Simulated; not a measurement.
## C2H2Al2F: structure from calculated spectroscopic constants

These gas-phase data were calculated for one isomer of C2H2Al2F at r2SCAN-D4/def2-SVP (harmonic, unscaled wavenumbers; equilibrium rotational constants with average atomic masses):

- rotational constants: 4.642, 2.36, 1.571 GHz
- all wavenumbers above 1500 cm⁻¹: 3148, 3064, 1536

Candidates:

(1) `[F][AlH][C]#[C][AlH]`, a doublet
(2) `C=[C]1[Al][Al]1[F]`, a doublet
(3) `[F][Al]1[CH]=[CH][Al]1`, a doublet

Problem. Which candidate do the data belong to? Where the bands don't settle it, estimate the moments of inertia from typical bond lengths.

Solution. Candidate (2). No mode falls between 1700 and 2050 cm⁻¹, where the Al–H stretch of (1) would stand. The rotational constants decide the rest: (3) would give 6.58, 2.088, 1.585 GHz.

The same quantities for all candidates:

```
     rotational constants (GHz)  wavenumbers above 1500 cm⁻¹  E above the lowest, r2SCAN-D4/def2-SVP (kcal/mol)
(1)       18.49, 0.9053, 0.8684             2112, 2008, 1875                                               12.0
(2)          4.642, 2.36, 1.571             3148, 3064, 1536                                               12.7
(3)          6.58, 2.088, 1.585                   3084, 3055                                                0.0
```

Harmonic stretches to hydrogen usually lie a few per cent above observed fundamentals. Open shells are spin-unrestricted. Programs: an electronic-structure code.

Run times: 6 timed runs behind this (inputs of 7 atoms) needed 44 to 99 s of wall time each (median 82 s), on 2 threads of Intel Xeon at 2.7 GHz. Launch command: `dft run input.yaml --threads 2 --pin off --max-ram 4350MiB --events-out events.jsonl --progress --plain --runs-dir runs`. The hosts were shared, so the times are rough. The program was a development build.
